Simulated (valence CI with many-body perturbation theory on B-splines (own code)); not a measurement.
# E1 line list for Ds97+

Computed by relativistic CI+MBPT: three valence electrons over a frozen Dirac-Fock core [Ne], a basis of 11 s, 11 p, 10 d, 8 f, 5 g, 2 h functions for each j, with the one-electron correlation potential Σ1, the two-electron term Σ2, the three-electron term Σ3, Breit, model QED; selected CI, second order for the rest, scaled by the run's own slope (own B-spline code, finite nucleus).

The last digits are not significant, and no measured levels were compared; by estimate large intervals hold to a few tenths of a per cent, small ones and those within an open d or f shell to about a per cent.

Lines 101 to 150 of 555 in falling wavelength, among levels below 87790 × 10³ cm⁻¹, chosen from the strongest by gf and those to the six lowest levels. Wavelengths and rates use the calculated energies. Electric multipoles are in the length gauge, E1 and E2 with the static RPA response of the core. Weak lines are less certain than strong ones. Lines between different terms over intervals too small for the method are left out, as are lines whose strength nearly cancels. The highest levels of a list are the least certain.

Levels are named by their leading jj configuration (3d3/2^4 stands for four electrons in 3d with j = 3/2), which in mixed levels can hold well under half, so a name can repeat and another be missing. Letters in brackets count levels of one name in rising energy.

```
λ vac (nm)                          Upper                          Lower   A (s⁻¹)  S (a.u.)
     1.416     (3s 3p3/2 3d5/2) J=5/2 [b]             (3s 3p3/2^2) J=3/2  4.36e+12  3.67e-02
     1.416  (3p1/2 3d3/2 3d5/2) J=3/2 [a]  (3p1/2 3p3/2 3d3/2) J=3/2 [a]  1.50e+12  8.41e-03
     1.416  (3p1/2 3p3/2 3d5/2) J=3/2 [b]          (3p1/2 3p3/2^2) J=1/2  1.77e+12  9.93e-03
     1.416  (3p1/2 3d3/2 3d5/2) J=7/2 [a]  (3p1/2 3p3/2 3d3/2) J=5/2 [a]  1.68e+12  1.88e-02
     1.416     (3s 3d3/2 3d5/2) J=5/2 [a]     (3s 3p3/2 3d3/2) J=3/2 [a]  2.32e+12  1.95e-02
     1.415     (3s 3d3/2 3d5/2) J=3/2 [b]     (3s 3p3/2 3d3/2) J=3/2 [b]  1.20e+12  6.69e-03
     1.415     (3s 3p1/2 3d5/2) J=5/2 [b]     (3s 3p1/2 3p3/2) J=3/2 [b]  1.54e+12  1.29e-02
     1.414      (3p3/2^2 3d5/2) J=5/2 [b]                (3p3/2^3) J=3/2  5.17e+12  4.33e-02
     1.413  (3p3/2 3d3/2 3d5/2) J=9/2 [b]          (3p3/2^2 3d3/2) J=7/2  4.45e+12  6.20e-02
     1.413  (3p3/2 3d3/2 3d5/2) J=3/2 [b]          (3p3/2^2 3d3/2) J=1/2  2.54e+12  1.42e-02
     1.412             (3s 3d5/2^2) J=5/2     (3s 3p3/2 3d5/2) J=3/2 [a]  8.01e+11  6.68e-03
     1.411  (3p1/2 3p3/2 3d5/2) J=5/2 [a]     (3s 3p3/2 3d3/2) J=5/2 [a]  1.36e+12  1.13e-02
     1.409             (3s^2 3d5/2) J=5/2             (3s^2 3p3/2) J=3/2  2.82e+12  2.34e-02
     1.408         (3s 3p1/2 3d5/2) J=3/2     (3s 3p1/2 3p3/2) J=3/2 [b]  4.70e+11  2.59e-03
     1.408      (3p3/2 3d5/2^2) J=3/2 [b]          (3p3/2^2 3d5/2) J=3/2  4.92e+12  2.71e-02
     1.407  (3p1/2 3d3/2 3d5/2) J=5/2 [a]  (3p1/2 3p3/2 3d3/2) J=5/2 [a]  9.43e+11  7.79e-03
     1.407         (3s 3p1/2 3d5/2) J=7/2         (3s 3p1/2 3p3/2) J=5/2  2.41e+12  2.65e-02
     1.405     (3s 3p3/2 3d5/2) J=7/2 [a]             (3s 3p3/2^2) J=5/2  3.28e+12  3.60e-02
     1.402  (3p3/2 3d3/2 3d5/2) J=5/2 [c]      (3p3/2^2 3d3/2) J=3/2 [a]  1.78e+12  1.46e-02
     1.402          (3p1/2^2 3d5/2) J=5/2          (3p1/2^2 3p3/2) J=3/2  1.64e+12  1.34e-02
     1.402     (3s 3p3/2 3d5/2) J=3/2 [b]             (3s 3p3/2^2) J=1/2  2.20e+12  1.20e-02
     1.402  (3p1/2 3p3/2 3d5/2) J=5/2 [b]          (3p1/2 3p3/2^2) J=3/2  3.27e+12  2.67e-02
     1.400     (3s 3p1/2 3d5/2) J=5/2 [a]     (3s 3p1/2 3p3/2) J=3/2 [a]  2.62e+12  2.13e-02
     1.400  (3p1/2 3d3/2 3d5/2) J=5/2 [b]             (3s 3d3/2^2) J=3/2  9.21e+11  7.48e-03
     1.396  (3p1/2 3d3/2 3d5/2) J=7/2 [b]  (3p1/2 3p3/2 3d3/2) J=5/2 [b]  1.89e+12  2.03e-02
     1.393  (3p1/2 3p3/2 3d5/2) J=7/2 [b]     (3s 3p3/2 3d3/2) J=5/2 [a]  2.87e+12  3.06e-02
     1.391  (3p1/2 3d3/2 3d5/2) J=3/2 [b]  (3p1/2 3p3/2 3d3/2) J=1/2 [b]  1.45e+12  7.68e-03
     1.391          (3p1/2 3d5/2^2) J=1/2  (3p1/2 3p3/2 3d5/2) J=3/2 [b]  3.29e+12  8.72e-03
     1.390     (3s 3d3/2 3d5/2) J=3/2 [a]     (3s 3p3/2 3d3/2) J=1/2 [a]  1.83e+12  9.71e-03
     1.390  (3p3/2 3d3/2 3d5/2) J=3/2 [b]      (3p3/2^2 3d3/2) J=3/2 [a]  1.50e+12  7.97e-03
     1.390          (3p1/2 3d5/2^2) J=7/2  (3p1/2 3p3/2 3d5/2) J=7/2 [a]  1.09e+12  1.16e-02
     1.386          (3p1/2 3d5/2^2) J=3/2  (3p1/2 3p3/2 3d5/2) J=3/2 [a]  2.61e+12  1.37e-02
     1.382          (3p1/2 3d5/2^2) J=9/2      (3p1/2 3p3/2 3d5/2) J=9/2  1.09e+12  1.42e-02
     1.381          (3p1/2 3d5/2^2) J=5/2  (3p1/2 3p3/2 3d5/2) J=5/2 [a]  2.56e+12  2.00e-02
     1.379     (3s 3p1/2 3d5/2) J=5/2 [b]         (3s 3p1/2 3p3/2) J=5/2  4.86e+11  3.77e-03
     1.378             (3s 3d5/2^2) J=5/2     (3s 3p3/2 3d5/2) J=5/2 [a]  3.39e+12  2.63e-02
     1.375             (3s 3d5/2^2) J=3/2     (3s 3p3/2 3d5/2) J=3/2 [a]  1.99e+12  1.02e-02
     1.373         (3s 3p1/2 3d5/2) J=3/2         (3s 3p1/2 3p3/2) J=5/2  5.54e+10  2.83e-04
     1.372         (3s 3d3/2 3d5/2) J=9/2         (3s 3p3/2 3d3/2) J=7/2  2.47e+12  3.15e-02
     1.364             (3s 3d5/2^2) J=9/2         (3s 3p3/2 3d5/2) J=9/2  1.50e+12  1.88e-02
     1.351     (3s 3p3/2 3d5/2) J=7/2 [b]             (3s 3p3/2^2) J=5/2  1.24e+12  1.21e-02
     1.350      (3p3/2 3d5/2^2) J=7/2 [b]          (3p3/2^2 3d5/2) J=7/2  1.85e+12  1.80e-02
     1.332     (3s 3p1/2 3d5/2) J=5/2 [b]     (3s 3p1/2 3p3/2) J=3/2 [a]  4.06e+09  2.84e-05
     1.326         (3s 3p1/2 3d5/2) J=3/2     (3s 3p1/2 3p3/2) J=3/2 [a]  1.98e+11  9.10e-04
     1.027         (3s 3p1/2 4f5/2) J=3/2          (3p1/2^2 4p1/2) J=1/2  2.84e+12  6.08e-03
     1.017          (3p1/2^2 4p3/2) J=3/2             (3p1/2^2 4s) J=1/2  1.78e+13  3.69e-02
     1.015     (3s 3p1/2 4d3/2) J=3/2 [b]     (3s 3p1/2 4p1/2) J=1/2 [b]  1.25e+13  2.59e-02
     1.014     (3s 3p1/2 4p3/2) J=3/2 [b]        (3s 3p1/2 4s) J=1/2 [b]  1.42e+13  2.91e-02
     1.013         (3s 3p1/2 4d3/2) J=1/2     (3s 3p1/2 4p1/2) J=1/2 [b]  1.97e+13  2.02e-02
     1.012         (3s 3p1/2 4p3/2) J=1/2        (3s 3p1/2 4s) J=1/2 [b]  2.16e+13  2.21e-02
```

Run time: a run of the calculation behind this took 82 s on one thread of Arm Neoverse V1. The host was shared with other jobs, which can slow a run.
